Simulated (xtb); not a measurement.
xtb input (GFN2-xTB):

```bash
xtb mol.xyz --gfn 2 --sp --chrg 1 --uhf 2
```
mol.xyz:
```
3

Au    -0.00000000    -0.00000000    -0.38970877
O      0.00000000     0.00000000     2.67694241
C      0.00000000     0.00000000     1.56190893
```

Output:

```
-----------------------------------------------------------
     |                   =====================                   |
     |                           x T B                           |
     |                   =====================                   |
     |                         S. Grimme                         |
     |          Mulliken Center for Theoretical Chemistry        |
     |                    University of Bonn                     |
      -----------------------------------------------------------

   xtb is free software: you can redistribute it and/or modify it under
   the terms of the GNU Lesser General Public License as published by
   the Free Software Foundation, either version 3 of the License, or
   (at your option) any later version.

   xtb is distributed in the hope that it will be useful,
   but WITHOUT ANY WARRANTY; without even the implied warranty of
   MERCHANTABILITY or FITNESS FOR A PARTICULAR PURPOSE.  See the
   GNU Lesser General Public License for more details.

   Cite this work as:
   * C. Bannwarth, E. Caldeweyher, S. Ehlert, A. Hansen, P. Pracht,
     J. Seibert, S. Spicher, S. Grimme, WIREs Comput. Mol. Sci., 2020, 11,
     e01493. DOI: 10.1002/wcms.1493

   for GFN2-xTB:
   * C. Bannwarth, S. Ehlert and S. Grimme., J. Chem. Theory Comput., 2019,
     15, 1652-1671. DOI: 10.1021/acs.jctc.8b01176
   for GFN1-xTB:
   * S. Grimme, C. Bannwarth, P. Shushkov, J. Chem. Theory Comput., 2017,
     13, 1989-2009. DOI: 10.1021/acs.jctc.7b00118
   for GFN0-xTB:
   * P. Pracht, E. Caldeweyher, S. Ehlert, S. Grimme, ChemRxiv, 2019, preprint.
     DOI: 10.26434/chemrxiv.8326202.v1
   for GFN-FF:
   * S. Spicher and S. Grimme, Angew. Chem. Int. Ed., 2020, 59, 15665-15673.
     DOI: 10.1002/anie.202004239

   for ALPB and GBSA implicit solvation:
   * S. Ehlert, M. Stahn, S. Spicher, S. Grimme, J. Chem. Theory Comput.,
     2021, 17, 4250-4261. DOI: 10.1021/acs.jctc.1c00471

   for ddCOSMO and CPCM-X implicit solvation:
   * M. Stahn, S. Ehlert, S. Grimme, J. Phys. Chem. A,
     2023, XX, XXXX-XXXX. DOI: 10.1021/acs.jpca.3c04382

   for DFT-D4:
   * E. Caldeweyher, C. Bannwarth and S. Grimme, J. Chem. Phys., 2017,
     147, 034112. DOI: 10.1063/1.4993215
   * E. Caldeweyher, S. Ehlert, A. Hansen, H. Neugebauer, S. Spicher,
     C. Bannwarth and S. Grimme, J. Chem. Phys., 2019, 150, 154122.
     DOI: 10.1063/1.5090222
   * E. Caldeweyher, J.-M. Mewes, S. Ehlert and S. Grimme, Phys. Chem. Chem. Phys.
     2020, 22, 8499-8512. DOI: 10.1039/D0CP00502A

   for sTDA-xTB:
   * S. Grimme and C. Bannwarth, J. Chem. Phys., 2016, 145, 054103.
     DOI: 10.1063/1.4959605

   in the mass-spec context:
   * V. Asgeirsson, C. Bauer and S. Grimme, Chem. Sci., 2017, 8, 4879.
[...]
        15                         -0.2429184              -6.6101
        16                          0.1274963               3.4694
        17                          0.7008212              19.0703
      -------------------------------------------------------------
                  HL-Gap            0.0014120 Eh            0.0384 eV
             Fermi-level           -0.6449672 Eh          -17.5505 eV

 transition dipole moment (au) for excitation:          10          11
     X       Y       Z
   0.0000  -0.0000  -0.7040  total (au/Debye):    0.704   1.789
 dE (eV)             :    5.548
 oscillator strength :  0.95264E-01

 SCC (total)                   0 d,  0 h,  0 min,  0.006 sec
 SCC setup                      ...        0 min,  0.000 sec (  1.877%)
 Dispersion                     ...        0 min,  0.000 sec (  0.508%)
 classical contributions        ...        0 min,  0.000 sec (  0.308%)
 integral evaluation            ...        0 min,  0.001 sec ( 13.298%)
 iterations                     ...        0 min,  0.003 sec ( 53.551%)
 molecular gradient             ...        0 min,  0.001 sec ( 15.409%)
 printout                       ...        0 min,  0.001 sec ( 14.763%)

         :::::::::::::::::::::::::::::::::::::::::::::::::::::
         ::                     SUMMARY                     ::
         :::::::::::::::::::::::::::::::::::::::::::::::::::::
         :: total energy              -9.356018519613 Eh    ::
         :: gradient norm              0.070923909572 Eh/a0 ::
         :: HOMO-LUMO gap              0.038421566061 eV    ::
         ::.................................................::
         :: SCC energy                -9.440710806532 Eh    ::
         :: -> isotropic ES            0.196218877961 Eh    ::
         :: -> anisotropic ES         -0.003846664412 Eh    ::
         :: -> anisotropic XC          0.000687019711 Eh    ::
         :: -> dispersion             -0.001085807346 Eh    ::
         :: repulsion energy           0.084692286919 Eh    ::
         :: add. restraining           0.000000000000 Eh    ::
         :: total charge               0.999999999644 e     ::
         :::::::::::::::::::::::::::::::::::::::::::::::::::::

           -------------------------------------------------
          |                Property Printout                |
           -------------------------------------------------

    * Orbital Energies and Occupations

         #    Occupation            Energy/Eh            Energy/eV
      -------------------------------------------------------------
         1        2.0000           -1.0450079             -28.4361
         2        2.0000           -0.9046124             -24.6158
         3        2.0000           -0.8702801             -23.6815
         4        2.0000           -0.8702801             -23.6815
Note: The following floating-point exceptions are signalling: IEEE_DENORMAL
normal termination of xtb
         5        2.0000           -0.8151560             -22.1815
         6        2.0000           -0.7696860             -20.9442
         7        2.0000           -0.7696860             -20.9442
         8        2.0000           -0.7676207             -20.8880
         9        2.0000           -0.7676207             -20.8880
        10        1.0000           -0.7404064             -20.1475
        11        0.5570           -0.5365190             -14.5994 (HOMO)
        12        0.2215           -0.5351070             -14.5610 (LUMO)
        13        0.2215           -0.5351070             -14.5610
        14                         -0.2429184              -6.6101
        15                         -0.2429184              -6.6101
        16                          0.1274963               3.4694
        17                          0.7008212              19.0703
      -------------------------------------------------------------
                  HL-Gap            0.0014120 Eh            0.0384 eV
             Fermi-level           -0.6449672 Eh          -17.5505 eV

     #   Z          covCN         q      C6AA      α(0)
     1  79 Au       0.971     0.698   241.269    29.762
     2   8 O        0.856     0.119    13.609     4.946
     3   6 C        1.826     0.183    26.798     8.364

 Mol. C6AA /au·bohr⁶  :        589.691012
 Mol. C8AA /au·bohr⁸  :      38934.602784
 Mol. α(0) /au        :         43.071507

Wiberg/Mayer (AO) data.
largest (>0.10) Wiberg bond orders for each atom

 ---------------------------------------------------------------------------
     #   Z sym  total        # sym  WBO       # sym  WBO       # sym  WBO
 ---------------------------------------------------------------------------
     1  79 Au   0.879 --     3 C    0.781
     2   8 O    2.515 --     3 C    2.417
     3   6 C    3.198 --     2 O    2.417     1 Au   0.781
 ---------------------------------------------------------------------------

Topologies differ in total number of bonds
Writing topology from bond orders to xtbtopo.mol

molecular dipole:
                 x           y           z       tot (Debye)
 q only:        0.000       0.000       0.629
   full:       -0.000      -0.000       0.599       1.522
molecular quadrupole (traceless):
                xx          xy          yy          xz          yz          zz
 q only:       -2.513       0.000      -2.513       0.000       0.000       5.025
  q+dip:       -2.322       0.000      -2.322       0.000      -0.000       4.643
   full:       -1.292      -0.000      -1.292       0.000      -0.000       2.585

           -------------------------------------------------
          | TOTAL ENERGY               -9.356018519613 Eh   |
          | GRADIENT NORM               0.070923909572 Eh/α |
          | HOMO-LUMO GAP               0.038421566061 eV   |
           -------------------------------------------------

------------------------------------------------------------------------
------------------------------------------------------------------------
 total:
 SCF:
```
